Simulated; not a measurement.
Someone meant to run B3LYP/STO-3G run with an electronic-structure code on C6H17N2Si (SMILES [CH2][Si](C)(N(C)C)N(C)C), doublet, geometry from GFN2-xTB.

The input:
Input:
```yaml
crystal:
  periodic: [false, false, false]
  atoms:
    - {symbol: C, position: [0.25366984, 1.53643358, 1.62336986]}
    - {symbol: Si, position_ang: [0.10184553, 0.57715978, 0.05179822]}
    - {symbol: C, position_ang: [0.26386120, 1.72617897, -1.45996569]}
    - {symbol: N, position_ang: [-1.41665354, -0.27679414, -0.11924646]}
    - {symbol: C, position_ang: [-2.59400151, 0.37539461, -0.62058099]}
    - {symbol: C, position_ang: [-1.73362300, -1.36142921, 0.77178281]}
    - {symbol: N, position_ang: [1.25984090, -0.71239725, 0.10144041]}
    - {symbol: C, position_ang: [2.55517453, -0.51112143, 0.69150995]}
    - {symbol: C, position_ang: [1.27171034, -1.74932415, -0.89911921]}
    - {symbol: H, position_ang: [0.00927422, 2.58337380, 1.67580067]}
    - {symbol: H, position_ang: [0.29825445, 1.05028802, 2.58349626]}
    - {symbol: H, position_ang: [-0.35857494, 2.61015670, -1.37187057]}
    - {symbol: H, position_ang: [-0.00167767, 1.22099954, -2.38376509]}
    - {symbol: H, position_ang: [1.29036193, 2.06528291, -1.55661148]}
    - {symbol: H, position_ang: [-3.22054656, -0.34765693, -1.15245346]}
    - {symbol: H, position_ang: [-2.31392423, 1.16790131, -1.30631951]}
    - {symbol: H, position_ang: [-3.19623104, 0.80910193, 0.18839840]}
    - {symbol: H, position_ang: [-0.81325810, -1.79744963, 1.14639509]}
    - {symbol: H, position_ang: [-2.30320628, -2.12830908, 0.23725211]}
    - {symbol: H, position_ang: [-2.33871686, -1.02340860, 1.62202806]}
    - {symbol: H, position_ang: [2.48515752, 0.25852465, 1.45509535]}
    - {symbol: H, position_ang: [3.30062962, -0.19612082, -0.05086734]}
    - {symbol: H, position_ang: [2.90697925, -1.44157892, 1.14832838]}
    - {symbol: H, position_ang: [1.57720845, -2.69924582, -0.44744605]}
    - {symbol: H, position_ang: [1.97345564, -1.52206732, -1.71246483]}
    - {symbol: H, position_ang: [0.27591702, -1.86248333, -1.31750929]}
basis:
  gaussian:
    orbitals: STO-3G
hamiltonian:
  xc: b3lyp
magnetization: {spin_polarized: true, initial_magnetization: 1}
```

What the program printed (banner, timings and long lists left out):

```
Error: invalid value for `crystal.atoms`: an atom of a molecule in open space has symbol and position_ang alone
```

Task: Find the mistake and give the fix.

Result: position was typed without its unit. The program stops before any SCF cycle: `Error: invalid value for 'crystal.atoms': an atom of a molecule in open space has symbol and position_ang alone`. Mend: position_ang.
```diff
   atoms:
-    - {symbol: C, position: [0.25366984, 1.53643358, 1.62336986]}
+    - {symbol: C, position_ang: [0.25366984, 1.53643358, 1.62336986]}
```
The mended run converges to -630.21806 Eh.
